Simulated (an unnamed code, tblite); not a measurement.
Cost and result up the ladder for Cu(IMe)F (C₅H₈CuFN₂) (17 atoms). Total charge 0; singlet. Geometry: PBE-D4/def2-SVP.

Cartesian coordinates in Å:
```
Cu 1.552 -1.327 1.205
C 0.342 -0.290 0.266
N 0.360 0.032 -1.070
C 1.391 -0.426 -1.985
C -0.720 0.831 -1.415
C -1.446 1.025 -0.268
N -0.786 0.337 0.739
C -1.210 0.270 2.127
H 0.958 -1.071 -2.777
H 1.910 0.433 -2.456
H 2.119 -1.015 -1.394
H -0.884 1.196 -2.434
H -2.367 1.590 -0.093
H -0.466 -0.344 2.670
H -1.249 1.282 2.577
H -2.208 -0.206 2.211
F 2.704 -2.316 2.099
```

The unnamed code on 4 threads of Intel Xeon Platinum 8259CL on a shared host; xTB runs through tblite. Times are rough, summed over both states, and most runs start from the orbitals of an earlier one. PBE0-D4/def2-TZVP serves as the yardstick here, not as an exact answer. The other state is a doublet.

The xTB rows come from tblite.

Raw xTB energies of ions are shifted by several eV.

| level | functions | vertical IE (eV) | difference from PBE0-D4/def2-TZVP (eV) |
| --- | --- | --- | --- |
| PBE0-D4/def2-TZVP (with forces) | 341 | 8.01 | 0.00 |
| BLYP-D4/def2-TZVP | 341 | 7.86 | -0.15 |
| PBE-D4/def2-TZVP | 341 | 7.94 | -0.07 |
| GFN1-xTB | 57 | 12.71 | 4.70 |

Q: Estimate how long each takes.

A: PBE-D4/def2-TZVP 48 s; BLYP-D4/def2-TZVP 48 s; PBE0-D4/def2-TZVP (with forces) 2.1 min. On shared hardware such times vary by a factor of up to 3.

Timing (inputs of 17 atoms), wall time on Intel Xeon Platinum 8259CL: PBE0-D4/def2-TZVP single point in the unnamed code (2 runs), 28 to 96 s each on 4 threads. The times give a sense of scale. The machines were shared, so the times are rough. The unnamed code was a development build.
